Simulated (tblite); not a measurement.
Input of a run (GFN2-xTB geometry optimisation, gas phase (tblite 0.8.0)), started from a force field or distance geometry:
```
{"job": {"kind": "relax", "xc": "GFN2-xTB", "basis": "xTB"}, "charge": 0, "multiplicity": 2}
C      3.481400     1.468900     0.507400
C      2.432800     0.895400     0.316400
C      1.215600     0.195600     0.112700
C      0.003500     0.907800     0.180700
C     -1.206200     0.237500    -0.012400
C     -2.433900     0.971000     0.062800
C     -3.457000     1.589900     0.133300
C     -1.207800    -1.122600    -0.305500
C     -0.005100    -1.833800    -0.388900
C      1.196800    -1.168500    -0.176000
H      4.386100     1.988100     0.668700
H     -4.372200     2.132100     0.202900
H     -2.159200    -1.647300    -0.463900
H     -0.011400    -2.894900    -0.618300
H      2.132200    -1.711300    -0.242100
```

Output (eV, eV/Å):
```
step      E/eV     max force
  0    -644.92216    2.122
  1    -644.97111    2.248
  2    -644.98958    1.827
  3    -645.02882    0.397
  4    -645.03406    0.323
  5    -645.03488    0.701
  6    -645.03788    0.121
  7    -645.03833    0.053
  8    -645.03864    0.030
  9    -645.03879    0.026
 10    -645.03884    0.018
 11    -645.03887    0.015
 12    -645.03890    0.016
 13    -645.03895    0.019
 14    -645.03899    0.019
 15    -645.03902    0.015
 16    -645.03904    0.013
 17    -645.03906    0.014
 18    -645.03910    0.024
 19    -645.03918    0.034
 20    -645.03928    0.037
 21    -645.03937    0.030
 22    -645.03943    0.021
 23    -645.03948    0.021
 24    -645.03953    0.020
 25    -645.03958    0.019
 26    -645.03962    0.019
 27    -645.03966    0.020
 28    -645.03971    0.021
 29    -645.03975    0.017
 30    -645.03978    0.013
 31    -645.03980    0.012
 32    -645.03982    0.011
 33    -645.03984    0.010
 34    -645.03985    0.008
```

Problem. Summarise the run.

Solution. The energy falls by 11.4 kJ/mol over 34 L-BFGS steps, the largest force on an atom goes from 2.12 to 0.008 eV/Å, and the atoms move by 0.036 Å rms after alignment. The bond that changes most is C3–C4 (ends: carbon bonded to 3 C; carbon bonded to 2 C), which shortens by 0.037 Å. Bonds longer at the end by more than 0.005 Å: 2 of 15; shorter: 9. Among the angles that change most is C3–C4–C5, from 119.8° to 125.0°. The energy never rose by more than 1e-5 eV on the way. The first step brought 42 % of the lowering.

Problem. What are the final bond lengths?

Solution. C1≡C2 1.200 Å, C2–C3 1.415 Å, C3–C4 1.370 Å, C4–C5 1.370 Å, C5–C6 1.415 Å, C6≡C7 1.200 Å, C5–C8 1.406 Å, C8–C9 1.382 Å, C9–C10 1.382 Å, C3–C10 1.406 Å, C1–H11 1.049 Å, C7–H12 1.049 Å, C8–H13 1.080 Å, C9–H14 1.081 Å, C10–H15 1.080 Å. Numbering counts from 1 in the input's order; the species is `c1cc([c]c(c1)C#C)C#C` [radical].

Hardware: Arm Neoverse V2, one thread, shared host with 192 logical CPUs at a one-minute load of 37. Cost: 0.17 s of wall time.

Its GFN2-xTB frequencies are all real (lowest 95 cm⁻¹).

The numbers are calculated, not measured.
